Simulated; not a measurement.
Consider the ligand exchange at a Ge–C bond: `C#[C][GeH2][CH3]` + `C#CO` → `C#C[O][GeH2][CH3]` + `C#C`.

Calculated with an electronic-structure code (gas phase, PBE0-D4/def2-TZVP geometries, no zero-point term in ΔE). CCSD(T)/CBS is the MP2 limit (def2-TZVPP, def2-QZVPP) plus CCSD(T) − MP2 in def2-TZVPP, frozen cores. This one scheme is used for every species. DFT in def2-TZVPP. B3LYP here is the variant with VWN-RPA as its local correlation; programs differ in this. For Ge outer-core shells are correlated without core-valence functions, which leaves a few kJ/mol of doubt a bond. Scalar relativity is left out up to krypton. One conformer a species, not always the lowest.

`C#[C][GeH2][CH3]`:

```xyz
10

C     0.952   -2.049   -1.409
C     0.637   -1.299   -0.520
Ge    0.127   -0.093    0.865
C    -0.756    1.449    0.070
H     1.232   -2.714   -2.194
H    -0.814   -0.846    1.819
H     1.400    0.319    1.621
H    -1.056    2.153    0.847
H    -1.643    1.129   -0.478
H    -0.078    1.951   -0.620
```

`C#CO`:

Cartesian coordinates in Å:
```
C -0.399 -0.108 1.033
C 0.174 -0.003 -0.013
O 0.865 0.105 -1.111
H -0.914 -0.201 1.958
H 0.274 0.208 -1.867
```

`C#C[O][GeH2][CH3]`:

Cartesian coordinates in Å:
```
C -1.518 2.208 0.115
C -1.524 1.008 0.178
O -1.534 -0.275 0.253
Ge -0.109 -1.171 -0.477
C 1.485 -0.484 0.376
H -1.544 3.269 0.067
H -0.454 -2.624 -0.138
H -0.170 -0.885 -1.985
H 1.519 0.599 0.251
H 1.474 -0.721 1.440
H 2.374 -0.923 -0.079
```

`C#C`:

```xyz
4

C     0.054    0.387   -0.453
C    -0.054   -0.387    0.453
H     0.150    1.076   -1.259
H    -0.150   -1.076    1.259
```

| level | ΔE (kcal/mol) |
| --- | --- |
| r2SCAN-D4 | -7.9 |
| ωB97M-V | -7.5 |
| PBE | -6.3 |
| PBE0 | -6.0 |
| B3LYP | -7.8 |
| HF/def2-TZVPP | -8.4 |
| CCSD/def2-TZVPP | -6.7 |
| CCSD(T)/def2-TZVPP | -6.7 |

(1) What does CCSD(T)/CBS give? (Best estimate.)

Largest T1 diagnostic among the species: 0.013.

## Answers

(1) Computed: -7.3 kcal/mol. The listed levels differ from it by -0.6, -0.2, 1.0, 1.3, -0.5, -1.1, 0.6, 0.6 kcal/mol.

In def2-TZVPP, CCSD(T) changes the Hartree–Fock value by +1.6 kcal/mol (the triples alone add −0.0 kcal/mol) and MP2 changes it by +1.4 kcal/mol. The D4 term adds −0.7 kcal/mol with B3LYP and −0.4 kcal/mol with PBE0; it sums over pairs of atoms, weighted by their polarisabilities, and B3LYP, whose exchange is more repulsive, gets the larger term.

CCSD(T)/CBS has its own doubt, a few kJ/mol and more with outer-core shells, so smaller differences from it don't rank the levels.

Wall-clock times of runs on species here (4 to 11 atoms): PBE0-D4/def2-TZVPP single point (4 runs), 0.4 to 2.8 s each on 2 to 4 threads; r2SCAN-D4/def2-TZVPP single point (4 runs), 0.65 to 4.4 s each on 2 to 4 threads; wB97M-V/def2-TZVPP single point (4 runs), 1.1 to 11 s each on 2 to 4 threads; PBE0-D4/def2-TZVP vibrational analysis (3 runs), 6 s to 1.9 min each on 2 to 4 threads; MP2/def2-QZVPP single point (2 runs), 18 to 25 s each on 4 threads; CCSD(T)/def2-TZVPP single point (4 runs), 1.1 s to 4 min each on 2 to 4 threads. They ran on Arm Neoverse V1 or Arm Neoverse V2 (where recorded). Some hosts were shared, and the program was a development build.
